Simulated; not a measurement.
Problem. Species: Db+. Configuration: [Rn] 5f14 6d2 7p2 (not the ground configuration). Method: Dirac Kohn-Sham, LDA (Slater exchange, VWN5 correlation), spin-unpolarised, spherical densities, finite nucleus; open shells fill j = l - 1/2 first; Fermi nuclear charge, rms radius 5.96 fm (estimated from 0.836 A^(1/3) + 0.57 fm); computed with a radial shooting solver on a logarithmic mesh with Libxc functionals. Some entries of the table are withheld. Estimate them.

orbital,occ.,eigenvalue (hartree),<r> (bohr),<r^2> (bohr^2)
1s1/2,2,-5915.600,0.01107,0.0001761
2s1/2,2,-1165.889,0.04550,0.002531
2p1/2,2,-1132.402,0.03593,0.001675
2p3/2,4,-854.4520,0.04810,0.002826
3s1/2,2,-306.5710,0.1196,0.01654
3p1/2,2,-290.5590,0.1112,0.01458
3p3/2,4,-224.3624,0.1329,0.02057
3d3/2,4,-199.1247,0.1136,0.01517
3d5/2,6,-186.9303,0.1197,0.01671
4s1/2,2,-84.27610,(1),0.07488
4p1/2,2,-76.64190,0.2532,0.07323
4p3/2,4,-58.27490,0.2939,0.09817
4d3/2,4,-46.26132,0.2863,0.09441
4d5/2,6,-43.10568,0.2976,0.1018
4f5/2,6,-27.26799,0.2782,(2)
4f7/2,8,-26.36652,0.2835,(3)
5s1/2,2,-20.49817,0.5159,0.2980
5p1/2,2,-17.22267,0.5279,0.3134
5p3/2,4,-12.22724,0.6119,0.4206
5d3/2,4,-7.43902,0.6597,0.4942
5d5/2,6,-6.71162,0.6873,0.5364
6s1/2,2,-3.45242,1.113,1.383
6p1/2,2,-2.40919,1.218,1.666
6p3/2,4,-1.56762,1.480,2.465
5f5/2,6,(4),0.8877,0.9401
5f7/2,8,(5),0.9141,0.9999
7s1/2,0,-0.54196,2.855,9.132
6d3/2,2,-0.48576,2.151,5.383
6d5/2,0,-0.43338,2.300,6.164
7p1/2,2,-0.34609,3.457,13.45
7p3/2,0,-0.26286,4.153,19.34
7d3/2,0,-0.09833,6.789,52.38
7d5/2,0,-0.09270,7.099,57.34
6f5/2,0,-0.04464,9.705,112.0
6f7/2,0,-0.04450,9.758,113.2

Solution. 
(1) 4s1/2 <r> (bohr): 0.2571
(2) 4f5/2 <r^2> (bohr^2): 0.08965
(3) 4f7/2 <r^2> (bohr^2): 0.09296
(4) 5f5/2 eigenvalue (hartree): -1.30655
(5) 5f7/2 eigenvalue (hartree): -1.18359

Timing: the run behind this took 0.3 s of wall time on one thread (processor not recorded).
